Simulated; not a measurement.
A set of 12 reactions (group exchange), with CCSD(T)/CBS values in kJ/mol:

| reaction | ΔE |
| --- | --- |
| `CCCOC(=O)CCCl` + `CC` → `CCCCOC(=O)CCCl` + CH₄ | -8.4 |
| `[SiH3]B1NC1[SeH]` + `BF` → `FB[SeH]` + `[SiH3]B1CN1` | -105.1 |
| `BB[SiH3]` + `C/N=C(/O)F` → `FBB[SiH3]` + `C/N=C/O` | -171.4 |
| `C[SiH2]C1CC1` + `C#CC#CC` → `CC#CC#CC1CC1` + `C[SiH3]` | 12.1 |
| `PP` + `C[SiH2]F` → `C[SiH](F)P` + PH₃ | -19.9 |
| `O=CC(O)[SiH3]` + `C[NH][Al]([CH3])[F]` → `C[NH][Al]([CH3])[SiH3]` + `O=CC(O)F` | 231.4 |
| `[SiH3]B1NC1[SeH]` + `C#C` → `C#C[SeH]` + `[SiH3]B1CN1` | 12.9 |
| `[CH3][AlH][SnH2][SiH3]` + BH₃ → `[BH2][SnH2][SiH3]` + `[CH3][AlH2]` | 55.8 |
| `CC(C)[O][Sn][OH]` + `CC(O)S` → `CC(C)[O][Sn][SH]` + `CC(O)O` | -46.7 |
| `[OH][SnH2][SeH]` + `C[SiH2]N` → `C[SiH](N)[SeH]` + `[OH][SnH3]` | 16.9 |
| `C[SiH2]BCCl` + `[SiH3]S` → `S[SiH2]BCCl` + `C[SiH3]` | -11.6 |
| `[CH3][AlH][S][GeH3]` + `C1[SiH2][SiH2]1` → `[GeH3][CH]1[SiH2][SiH2]1` + `[CH3][AlH][SH]` | 37.3 |

Gas-phase electronic energies from the program, PBE0-D4/def2-TZVP geometries. CBS: MP2 limit from def2 TZ/QZ plus the TZ coupled-cluster correction, frozen cores. This one scheme is used for every species. Double bonds are as drawn, so ΔE can hold a change between cis and trans. Functionals use def2-TZVPP. B3LYP here is the variant with VWN-RPA as its local correlation; programs differ in this. Elements past krypton have def2 core potentials. For Ge, Se, Sn outer-core shells are correlated without core-valence functions, which leaves a few kJ/mol of doubt a bond. Scalar relativity is left out up to krypton. Each species was taken in one conformer, which may not be the lowest. Close contacts that the SMILES don't draw, and that count in the energies: Cl···B 2.17 Å in `C[SiH2]BCCl`; Cl···B 2.14 Å in `S[SiH2]BCCl`.

Question: Give the mean, mean absolute and largest difference (level minus CCSD(T)/CBS, kJ/mol) for: PBE-D4, r2SCAN-D4, ωB97X-V, PBE, r2SCAN, B3LYP, HF/def2-TZVPP, MP2/def2-TZVPP, SCS-MP2/def2-TZVPP, CCSD(T)/def2-TZVPP, HF/def2-QZVPP, MP2/def2-QZVPP, SCS-MP2/def2-QZVPP, CCSD/CBS(def2). (Best estimate.)

Answer: Computed: 
| level | mean | mean absolute | largest |
| --- | --- | --- | --- |
| PBE-D4 | -3.1 | 7.3 | -25.2 |
| r2SCAN-D4 | -1.5 | 6.0 | 19.3 |
| ωB97X-V | -1.4 | 4.7 | -14.4 |
| PBE | -3.2 | 8.3 | -26.3 |
| r2SCAN | -1.5 | 6.3 | 19.1 |
| B3LYP | -0.9 | 6.3 | -13.1 |
| HF/def2-TZVPP | -0.4 | 6.8 | -14.9 |
| MP2/def2-TZVPP | -0.3 | 3.0 | 11.1 |
| SCS-MP2/def2-TZVPP | -0.1 | 2.9 | -5.7 |
| CCSD(T)/def2-TZVPP | -2.1 | 2.7 | -8.9 |
| HF/def2-QZVPP | 0.2 | 6.4 | -12.9 |
| MP2/def2-QZVPP | 1.1 | 3.5 | 17.5 |
| SCS-MP2/def2-QZVPP | 1.2 | 3.3 | 10.9 |
| CCSD/CBS(def2) | 0.2 | 0.9 | 2.1 |

The largest T1 diagnostic in the set is 0.016, for `CC(C)[O][Sn][OH]` (customary mark 0.02).

CCSD(T)/CBS is a level of theory with its own doubt, and the functionals carry their triple-zeta basis error, so these figures describe this set and don't rank the functionals.

Wall-clock times of runs on species here (4 to 23 atoms): PBE-D4/def2-TZVPP single point (45 runs), 0.3 to 9.1 s each on 2 to 4 threads, plus one NVIDIA H100 GPU for 5 of the runs; r2SCAN-D4/def2-TZVPP single point (45 runs), 0.6 to 7.5 s each on 2 to 4 threads, plus one NVIDIA H100 GPU for 5 of the runs; wB97X-V/def2-TZVPP single point (45 runs), 0.75 to 13 s each on 2 to 4 threads, plus one NVIDIA H100 GPU for 5 of the runs; MP2/def2-QZVPP single point (34 runs), 4.4 to 53 s each on 2 to 4 threads, plus one NVIDIA H100 GPU for 5 of the runs; PBE0-D4/def2-TZVP relaxation (45 runs), 0.85 s to 2.1 min each on 2 to 4 threads, plus one NVIDIA H100 GPU for 5 of the runs; PBE0-D4/def2-TZVP vibrational analysis (34 runs), 1.7 s to 2.9 min each on 2 to 4 threads, plus one NVIDIA H100 GPU for one of the runs. They ran on various AMD EPYC, Arm Neoverse and Intel Xeon processors (where recorded). Some hosts and some GPUs were shared with other jobs. The program was a development build.
